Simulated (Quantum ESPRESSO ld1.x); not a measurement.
Species: Lr XV. Configuration: [Rn] 6d1 7s2 (not the ground configuration).

Calculated with ld1.x of Quantum ESPRESSO 7.5: Dirac Kohn-Sham, revPBE, spin-unpolarised, spherical densities, point nucleus; open shells are shared between the two j in proportion to 2j + 1.

Energy parts (hartree):
part                      energy
total                  -37711.06
kinetic                 50204.55
electron-nucleus      -100011.83
Hartree                 12676.63
exchange-correlation     -580.41

Orbitals (lengths in bohr, moments of r in powers of bohr; r(90%) holds 90 % of the orbital's charge):
| orbital | occ. | eigenvalue (hartree) | r(90%) | small-component weight |
|---|---|---|---|---|
| 1s1/2 | 2 | -5666.4337 | 0.0214 | 1.68e-01 |
| 2s1/2 | 2 | -1117.2588 | 0.0750 | 4.05e-02 |
| 2p1/2 | 2 | -1080.4004 | 0.0643 | 4.07e-02 |
| 2p3/2 | 4 | -828.9052 | 0.0801 | 3.25e-02 |
| 3s1/2 | 2 | -301.4331 | 0.183 | 1.41e-02 |
| 3p1/2 | 2 | -284.9143 | 0.175 | 1.41e-02 |
| 3p3/2 | 4 | -225.2443 | 0.204 | 1.16e-02 |
| 3d3/2 | 4 | -200.7533 | 0.181 | 1.15e-02 |
| 3d5/2 | 6 | -189.6120 | 0.189 | 1.10e-02 |
| 4s1/2 | 2 | -90.9277 | 0.379 | 5.36e-03 |
| 4p1/2 | 2 | -83.2984 | 0.379 | 5.25e-03 |
| 4p3/2 | 4 | -66.8113 | 0.434 | 4.32e-03 |
| 4d3/2 | 4 | -55.2300 | 0.434 | 4.10e-03 |
| 4d5/2 | 6 | -52.3606 | 0.449 | 3.89e-03 |
| 4f5/2 | 6 | -37.1546 | 0.437 | 3.56e-03 |
| 4f7/2 | 8 | -36.3382 | 0.444 | 3.47e-03 |
| 5s1/2 | 2 | -30.5829 | 0.740 | 1.97e-03 |
| 5p1/2 | 2 | -27.3457 | 0.762 | 1.87e-03 |
| 5p3/2 | 4 | -22.7088 | 0.862 | 1.54e-03 |
| 5d3/2 | 4 | -17.9716 | 0.925 | 1.35e-03 |
| 5d5/2 | 6 | -17.2349 | 0.954 | 1.29e-03 |
| 6s1/2 | 2 | -12.5385 | 1.37 | 7.36e-04 |
| 6p1/2 | 2 | -11.2482 | 1.45 | 6.78e-04 |
| 6p3/2 | 4 | -9.8506 | 1.61 | 5.69e-04 |
| 6d3/2 | 0.4 | -8.0137 | 1.79 | 4.79e-04 |
| 6d5/2 | 0.6 | -7.7988 | 1.84 | 4.60e-04 |
| 7s1/2 | 2 | -6.5943 | 2.34 | 3.26e-04 |

The highest occupied level is 7s1/2 at -179.44 eV. The density falls to 0.001 e/bohr^3 at r = 2.90 bohr.

Cost: the run behind this took 1 s on one thread (processor not recorded).
